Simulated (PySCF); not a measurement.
In(H)2(Me)(SH2) (CH7InS), SMILES S.[CH3][InH2] (of its parts, which are bonded in the computed structure), neutral, multiplicity 1.

Geometry: PBE-D3(BJ)/def2-SVP. The def2 effective core potentials stand for the cores of In; spin–orbit coupling is left out.

Method: C-PCM-B3LYP/def2-SVP (PySCF 2.14.0).

The values are the electrostatic part of the solvation free energy, E(continuum) − E(gas) at the gas-phase geometry, in a cavity of scaled van der Waals radii (PySCF's table); cavitation and dispersion terms are not included. A continuum can't describe solvent molecules that bind to the metal. In vacuum the orbital gap is 6.31 eV. The dipole moment in vacuum is 3.14 D.

Computed values in water (ε = 78.36), tetrahydrofuran (ε = 7.43), N,N-dimethylformamide (ε = 37.22):
| solvent | ε | ΔG(elec) (kcal/mol) | dipole (D) | gap (eV) |
|---|---|---|---|---|
| water | 78.36 | -6.5 | 4.13 | 6.56 |
| tetrahydrofuran | 7.43 | -5.6 | 3.96 | 6.54 |
| N,N-dimethylformamide | 37.22 | -6.4 | 4.11 | 6.56 |
